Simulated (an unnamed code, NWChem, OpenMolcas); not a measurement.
## Abstraction of F: BCl2F + C2H3F2 → BCl2 + C2H3F3

Gas-phase species: BCl2F (dichlorofluoroborane) `FB(Cl)Cl`, singlet; C2H3F2 `[CH2]C(F)F`, doublet; BCl2 `Cl[B]Cl`, doublet; C2H3F3 (1,1,2-trifluoroethane) `FCC(F)F`, singlet. A radical takes F: the energy is the difference in strength between the B–F bond broken and the C–F bond made.

Shapes, held fixed at every level: PBE0-D4/def2-TZVP. Flexible molecules stand in one conformer, not always the lowest. Programs: unnamed code, NWChem 7.3.0, OpenMolcas 26.06. A level may come from different programs for different species; with the same settings they agree closely. The zero-point and thermal change to 298 K, harmonic and unscaled (PBE0-D4/def2-TZVP), is +8.0 kJ/mol.

Task: Estimate ΔH(298 K) of this reaction.

Result: The highest level, CCSD(T)/CBS estimate, gives ΔH(298 K) = +226.0 kJ/mol; the levels span +221.2 to +235.8. The column of differences is taken from that level and isn't an error. No measured value is set beside it here. Open shells run unrestricted. The CBS estimate extrapolates MP2 from def2-TZVPP and def2-QZVPP and adds CCSD(T) − MP2 in the triple-zeta set, cores frozen.

| level | kind | ΔH(298 K) (kJ/mol) | less CCSD(T)/CBS estimate |
| --- | --- | --- | --- |
| MP2/def2-TZVPP | perturbation theory | +229.3 | +3.3 |
| PBE0/def2-SVP | global hybrid | +227.3 | +1.3 |
| B3LYP/6-31G* (spherical functions) | global hybrid | +228.5 | +2.5 |
| BHLYP-D4/def2-TZVPP | global hybrid | +235.8 | +9.8 |
| PBE0-D4/def2-TZVPP | global hybrid | +221.2 | -4.8 |
| r2SCAN0-D4/def2-TZVPP | global hybrid | +231.8 | +5.8 |
| CCSD(T)/def2-SVP | coupled cluster or CI | +230.5 | +4.5 |
| CCSD(T)/CBS estimate | coupled cluster or CI | +226.0 | 0.0 |

Run times: CCSD(T)/def2-SVP single point in the unnamed code (4 runs), 0.45 to 6.5 s each on 2 to 4 threads; PBE0-D4/def2-TZVP vibrational analysis in the unnamed code (4 runs), 9 to 71 s each on 2 to 4 threads. Some hosts and some GPUs were shared, and the unnamed code was a development build.
